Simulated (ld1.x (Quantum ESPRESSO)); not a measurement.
**Logarithmic derivatives: neptunium, TM semilocal**

```
Element                 : neptunium (Np)
Generator               : ld1.x (Quantum ESPRESSO) 7.5
Type                    : norm-conserving Troullier–Martins (semilocal form)
Functional              : LDA (PZ)
Relativity              : scalar-relativistic
Frozen core             : [Xe] 4f14 5d10 6s2
Valence charge          : 13
Reference configuration : 5f4 6p6 6d1 7s1.5 7p0 (charge +0.5)
Partial waves           : 7s (bound): rc 2.65 bohr; 6p (bound): rc 2.40 bohr; 5f (bound): rc 1.00 bohr; 6d (bound): rc 2.25 bohr
Local potential         : the d channel
Core correction         : a·sin(br)/r model core, default radius (core density twice the valence density)
```

The phase is arctan(r·u′/u) with u = r·R(r), unwrapped; energies in Ry, scanned from -4 to 5 Ry. A pole is an energy at which the radial function vanishes at the test radius. The pseudo phase is shifted by a multiple of π to meet the all-electron one at the reference energy, and phase errors are pseudo minus all-electron; the curves can meet again beyond the range given. Levels narrower than the energy grid can be missing from the lists of poles.

**Question.** For each channel, where are the poles, and over which energies does the pseudopotential scatter like the atom?

**Answer.**

```tsv
channel	radius (bohr)	reference energy (Ry)	poles, all-electron	poles, pseudo	unbroken range about the reference energy with phases within 0.05 rad	phase error 1 Ry above the reference energy (rad)
s	2.89	-0.52	-3.83, 2.71	0.55, 4.06	-3.2 to -0.2	-0.426
p	2.89	-1.99	-1.69, 4.70	-1.69, 3.68	below 0.2	-0.006
d	2.89	-0.38	0.84	0.82	below 2.7	-0.002
f	2.89	-0.54	-0.42, 4.12	-0.42, 4.11	the whole range	+0.000
```

Phases in the f channel:

```json
{"E (Ry)": "-4.00", "all-electron": "1.402", "pseudo": "1.402"}
{"E (Ry)": "-3.52", "all-electron": "1.391", "pseudo": "1.391"}
{"E (Ry)": "-3.04", "all-electron": "1.378", "pseudo": "1.378"}
{"E (Ry)": "-2.56", "all-electron": "1.361", "pseudo": "1.361"}
{"E (Ry)": "-2.08", "all-electron": "1.337", "pseudo": "1.337"}
{"E (Ry)": "-1.60", "all-electron": "1.301", "pseudo": "1.301"}
{"E (Ry)": "-1.12", "all-electron": "1.225", "pseudo": "1.225"}
{"E (Ry)": "-0.64", "all-electron": "0.182", "pseudo": "0.187"}
{"E (Ry)": "-0.16", "all-electron": "-1.757", "pseudo": "-1.757"}
{"E (Ry)": "0.32", "all-electron": "-1.896", "pseudo": "-1.896"}
{"E (Ry)": "0.80", "all-electron": "-2.062", "pseudo": "-2.062"}
{"E (Ry)": "1.28", "all-electron": "-2.454", "pseudo": "-2.455"}
{"E (Ry)": "1.76", "all-electron": "-3.516", "pseudo": "-3.519"}
{"E (Ry)": "2.24", "all-electron": "-4.245", "pseudo": "-4.247"}
{"E (Ry)": "2.72", "all-electron": "-4.487", "pseudo": "-4.488"}
{"E (Ry)": "3.20", "all-electron": "-4.599", "pseudo": "-4.600"}
{"E (Ry)": "3.68", "all-electron": "-4.667", "pseudo": "-4.667"}
{"E (Ry)": "4.16", "all-electron": "-4.716", "pseudo": "-4.717"}
{"E (Ry)": "4.64", "all-electron": "-4.758", "pseudo": "-4.759"}
```

Timing: the run behind this took 2.4 s of wall time on one thread (processor not recorded).
